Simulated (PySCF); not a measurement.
Cl4V, doublet, geometry from GFN2-xTB (such geometries of metal compounds can be far from the true shape).

The PySCF input:
```python
from pyscf import gto, scf

mol = gto.M(
    atom='''
V     0.000000    0.000000    0.000000
Cl    1.686409   -0.390500   -1.074302
Cl    0.631816    0.306880    1.912386
Cl   -0.909466    1.550367   -0.959074
Cl   -1.408760   -1.466747    0.120989
''',
    basis='pcseg-1',
    charge=0,
    spin=1,
    verbose=4,
)

mf = scf.ROHF(mol)
mf = mf.density_fit(auxbasis='def2-universal-jkfit')
mf.kernel()
mf.analyze()
```

Task: Predict the number of basis functions from DF-HF/pcseg-1 (PySCF).

Result: 103

Task: What dipole moment does DF-HF/pcseg-1 give?

Result: 0.00 D

Task: What is the computed total energy (DF-HF/pcseg-1)?

Result: -2780.6950 Eh

These values belong to the state on which the SCF converged, which isn't shown to be the lowest.
